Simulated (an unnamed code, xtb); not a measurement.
## Ligand exchange: NaF + C2H5I → NaI + C2H5F

Species: NaF, singlet; C2H5I (iodoethane) `CCI`, singlet; NaI (Sodium Iodide), singlet; C2H5F `CCF`, singlet. The partners trade F for I: Na–F and C–I bonds give way to Na–I and C–F.

Shapes, held fixed at every level: PBE0-D4/def2-TZVP. Programs: unnamed code, xtb 6.7.1. The zero-point and thermal change to 298 K, harmonic and unscaled (PBE0-D4/def2-TZVP), is +4.5 kJ/mol.

(1) Estimate ΔH(298 K) of this reaction.

## Answers

(1) The highest level, CCSD(T)/def2-TZVPP, gives ΔH(298 K) = -68.1 kJ/mol; the levels span -100.2 to +165.0. They disagree on the sign: 1 of 9 are positive. GFN0-xTB strays far from the other rows. The column of differences is taken from that level and isn't an error. No measured value is set beside it here. For atoms past krypton def2 sets carry core potentials with scalar relativity. Outer-core shells of I, Na are correlated, in sets that cover them unevenly. Core time is wall time times threads, on shared x86 and Arm servers, and rough.

| level | kind | ΔH(298 K) (kJ/mol) | less CCSD(T)/def2-TZVPP | core time (sum over the molecules) |
| --- | --- | --- | --- | --- |
| GFN0-xTB | semi-empirical | +165.0 | +233.1 | – |
| SPW92/def2-TZVPP | LDA | -69.7 | -1.6 | 5.6 s |
| PBE-D4/def2-TZVPP | GGA | -59.7 | +8.4 | 11 s |
| B3LYP-D4/def2-TZVPP | global hybrid | -67.2 | +0.9 | 15 s |
| PBE0-D4/def2-TZVPP | global hybrid | -76.3 | -8.2 | 12 s |
| wB97M-V/def2-TZVPP | range-separated hybrid | -76.2 | -8.1 | 46 s |
| MP2/def2-TZVPP | perturbation theory | -57.2 | +10.9 | – |
| CCSD/def2-SVP | coupled cluster or CI | -100.2 | -32.1 | – |
| CCSD(T)/def2-TZVPP | coupled cluster or CI | -68.1 | 0.0 | 3.1 min |

Run times, on various AMD EPYC and Arm Neoverse processors (where recorded): PBE0-D4/def2-TZVP vibrational analysis in the unnamed code (4 runs, 2 to 8 atoms), 3.3 to 51 s each on 2 to 4 threads. Some hosts were shared, and the unnamed code was a development build.
